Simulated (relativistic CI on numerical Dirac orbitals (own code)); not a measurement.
# Inner-shell lines of Rh¹⁹⁺

Calculated at this level of theory: Dirac-Coulomb-Breit CI, orbitals from a KLI potential per configuration, model QED, valence Slater integrals scaled by 0.9 (own radial code, finite nucleus).

Configurations in the expansion (outside the closed core 1s2 2s2 3s2 3p6): 2p⁶3d⁸, 2p⁵3d⁹, 2p⁵3d⁸4s, 2p⁵3d⁸4d. Levels of other configurations are missing.

The table holds the strongest lines. The upper levels have an inner-shell vacancy. Auger decay, open to those above the ionisation limit, is not computed, and radiative decays to configurations outside the model are missing too. Absolute energies can be off by a few tenths of a per cent, so close lines can change order. LS names give the leading component, which can be well under half, for lower levels too. Brackets number the levels in order of energy.

| E (eV) | Upper | Lower | A (s⁻¹) | gA (s⁻¹) |
| --- | --- | --- | --- | --- |
| 2727.5 | 2p⁵3d⁹ ³D°2 [13] | 2p⁶3d⁸ ¹D2 [8] | 2.78e+13 | 1.39e+14 |
| 2728.7 | 2p⁵3d⁹ ¹D°2 [11] | 2p⁶3d⁸ ¹D2 [2] | 8.05e+13 | 4.02e+14 |
| 2730.7 | 2p⁵3d⁹ ³F°4 [10] | 2p⁶3d⁸ ³F4 [1] | 5.28e+13 | 4.76e+14 |
| 2730.8 | 2p⁵3d⁹ ³P°1 [14] | 2p⁶3d⁸ ³P1 [6] | 3.23e+13 | 9.69e+13 |
| 2731.6 | 2p⁵3d⁹ ³P°1 [14] | 2p⁶3d⁸ ³P0 [5] | 3.66e+13 | 1.10e+14 |
| 2732.2 | 2p⁵3d⁹ ³D°2 [13] | 2p⁶3d⁸ ³P2 [4] | 1.82e+13 | 9.11e+13 |
| 2733.0 | 2p⁵3d⁹ ³P°0 [15] | 2p⁶3d⁸ ³P1 [6] | 1.31e+14 | 1.31e+14 |
| 2733.0 | 2p⁵3d⁹ ¹F°3 [17] | 2p⁶3d⁸ ¹G4 [7] | 1.27e+14 | 8.86e+14 |
| 2733.6 | 2p⁵3d⁹ ³P°1 [14] | 2p⁶3d⁸ ³P2 [4] | 4.81e+13 | 1.44e+14 |
| 2735.9 | 2p⁵3d⁹ ³D°2 [13] | 2p⁶3d⁸ ³F3 [3] | 1.06e+14 | 5.28e+14 |
| 2736.1 | 2p⁵3d⁹ ³D°1 [16] | 2p⁶3d⁸ ³P2 [4] | 4.24e+13 | 1.27e+14 |
| 2736.2 | 2p⁵3d⁹ ³D°3 [12] | 2p⁶3d⁸ ³F4 [1] | 1.36e+14 | 9.49e+14 |
| 2740.2 | 2p⁵3d⁹ ³D°1 [16] | 2p⁶3d⁸ ¹D2 [2] | 8.69e+13 | 2.61e+14 |
| 2740.6 | 2p⁵3d⁹ ¹F°3 [17] | 2p⁶3d⁸ ³F3 [3] | 2.42e+13 | 1.70e+14 |
| 2745.1 | 2p⁵3d⁹ ¹F°3 [17] | 2p⁶3d⁸ ³F4 [1] | 1.38e+13 | 9.65e+13 |
| 2862.4 | 2p⁵3d⁹ ³D°1 [21] | 2p⁶3d⁸ ¹S0 [9] | 3.88e+13 | 1.16e+14 |
| 2867.1 | 2p⁵3d⁹ ³F°2 [19] | 2p⁶3d⁸ ¹D2 [8] | 5.87e+13 | 2.93e+14 |
| 2868.2 | 2p⁵3d⁹ ³P°2 [18] | 2p⁶3d⁸ ³P1 [6] | 4.58e+13 | 2.29e+14 |
| 2868.6 | 2p⁵3d⁹ ³F°3 [20] | 2p⁶3d⁸ ¹G4 [7] | 1.01e+14 | 7.06e+14 |
| 2870.9 | 2p⁵3d⁹ ³P°2 [18] | 2p⁶3d⁸ ³P2 [4] | 3.99e+13 | 2.00e+14 |
| 2874.7 | 2p⁵3d⁹ ³P°2 [18] | 2p⁶3d⁸ ³F3 [3] | 4.72e+13 | 2.36e+14 |
| 2875.6 | 2p⁵3d⁹ ³D°1 [21] | 2p⁶3d⁸ ¹D2 [8] | 9.49e+13 | 2.85e+14 |
| 2876.2 | 2p⁵3d⁹ ³F°3 [20] | 2p⁶3d⁸ ³F3 [3] | 3.88e+13 | 2.72e+14 |
| 3183.3 | 2p⁵3d⁸4d ⁵D°4 [113] | 2p⁶3d⁸ ³F4 [1] | 1.16e+13 | 1.04e+14 |
| 3184.0 | 2p⁵3d⁸4d ³G°5 [117] | 2p⁶3d⁸ ³F4 [1] | 7.26e+12 | 7.98e+13 |
| 3187.9 | 2p⁵3d⁸4d ¹F°3 [265] | 2p⁶3d⁸ ¹G4 [7] | 1.72e+13 | 1.21e+14 |
| 3188.1 | 2p⁵3d⁸4d ³G°4 [191] | 2p⁶3d⁸ ³F3 [3] | 1.07e+13 | 9.64e+13 |
| 3188.9 | 2p⁵3d⁸4d ³H°4 [271] | 2p⁶3d⁸ ¹G4 [7] | 1.00e+13 | 9.02e+13 |
| 3190.3 | 2p⁵3d⁸4d ³G°5 [167] | 2p⁶3d⁸ ³F4 [1] | 9.28e+12 | 1.02e+14 |
| 3192.2 | 2p⁵3d⁸4d ¹P°1 [326] | 2p⁶3d⁸ ¹S0 [9] | 4.34e+13 | 1.30e+14 |
| 3193.9 | 2p⁵3d⁸4d ¹H°5 [301] | 2p⁶3d⁸ ¹G4 [7] | 1.96e+13 | 2.15e+14 |
| 3195.9 | 2p⁵3d⁸4d ³G°4 [312] | 2p⁶3d⁸ ¹G4 [7] | 1.28e+13 | 1.15e+14 |
| 3331.0 | 2p⁵3d⁸4d ³G°5 [390] | 2p⁶3d⁸ ³F4 [1] | 1.86e+13 | 2.04e+14 |
| 3331.4 | 2p⁵3d⁸4d ³F°4 [395] | 2p⁶3d⁸ ³F4 [1] | 1.25e+13 | 1.12e+14 |
| 3331.8 | 2p⁵3d⁸4d ³I°5 [470] | 2p⁶3d⁸ ¹G4 [7] | 1.73e+13 | 1.91e+14 |

The calculation behind this took 1.6 s of wall time on one thread (processor not recorded).
